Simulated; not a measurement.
Ti(OH)(NMe2)3 (C₆H₁₉N₃OTi) was relaxed with PBE-D4 (def2-SVP) in these states: charge +1 doublet, neutral singlet. The geometries follow in no particular order.

A:

Cartesian coordinates in Å:
```
Ti -0.6123 -0.1469 -0.4298
O -2.1397 -0.1538 -1.3373
H -2.9002 -0.6248 -1.7207
N -0.8839 0.7293 1.2890
C -2.1045 1.4566 1.5731
C 0.0935 0.7561 2.3517
H -2.6096 1.0431 2.4771
H -2.8031 1.4031 0.7178
H -1.8841 2.5274 1.7927
H 0.9950 0.1676 2.0937
H 0.4043 1.8006 2.5872
H -0.3314 0.3280 3.2896
N 0.6319 1.0460 -1.3007
C 0.2820 1.7285 -2.5329
C 1.9364 1.3875 -0.7806
H 0.3238 2.8345 -2.3988
H -0.7342 1.4464 -2.8637
H 1.0066 1.4749 -3.3416
H 2.1376 0.8848 0.1856
H 2.7415 1.0991 -1.4955
H 2.0243 2.4866 -0.6166
N 0.2041 -1.8371 -0.0847
C -0.5960 -3.0293 -0.3251
C 1.5352 -2.1175 0.4091
H -0.1151 -3.6881 -1.0842
H -1.6071 -2.7631 -0.6913
H -0.7130 -3.6271 0.6080
H 2.1218 -1.1890 0.5529
H 1.4983 -2.6614 1.3816
H 2.0979 -2.7620 -0.3056
```

B:

```xyz
30

Ti    0.5271   -0.1283   -0.4991
O     1.7875   -0.4356   -1.7939
H     1.7111   -0.7494   -2.7099
N     0.3833    1.7293   -0.0643
C     1.5615    2.5647   -0.1617
C    -0.8067    2.4355    0.3470
H     1.4142    3.4193   -0.8683
H     2.4276    1.9778   -0.5321
H     1.8474    3.0086    0.8244
H    -1.6764    1.7492    0.3664
H    -0.7010    2.8793    1.3692
H    -1.0533    3.2842   -0.3399
N     0.9176   -1.0882    1.1005
C     1.5592   -2.3825    0.9936
C     0.7141   -0.6415    2.4586
H     2.5408   -2.4100    1.5291
H     1.7569   -2.6309   -0.0700
H     0.9314   -3.2009    1.4255
H     0.2566    0.3671    2.4702
H     0.0424   -1.3305    3.0286
H     1.6735   -0.5876    3.0314
N    -1.2214   -0.6956   -0.9973
C    -1.7016   -0.1227   -2.2373
C    -2.1489   -1.5971   -0.3591
H    -1.9272   -0.9011   -3.0087
H    -0.9411    0.5634   -2.6721
H    -2.6361    0.4753   -2.0948
H    -1.7086   -1.9980    0.5748
H    -3.1119   -1.0907   -0.0960
H    -2.4179   -2.4633   -1.0150
```

Question: Judge from the bond lengths which geometry belongs to which state (an estimate).

Answer: A is the charge +1 doublet (Ti1–C23 2.884 Å, Ti1–O2 1.777 Å, Ti1–N4 1.948 Å); B is the neutral singlet (Ti1–C23 2.826 Å, Ti1–O2 1.833 Å, Ti1–N4 1.913 Å).

Time and hardware: of two timed runs behind this (PBE-D4/def2-SVP relaxation; inputs of 30 atoms), the shorter needed 35 s of wall time and the longer 56 s, on one NVIDIA H100 GPU, with 2 threads of AMD EPYC 7R13. Launch command: `dft run in.yaml --threads 2 --pin off --events-out ev --progress --plain --max-ram 22528MiB --backend cuda --devices 0, --max-vram 18GiB`. The hosts and some GPUs were shared, and the program was a development build.
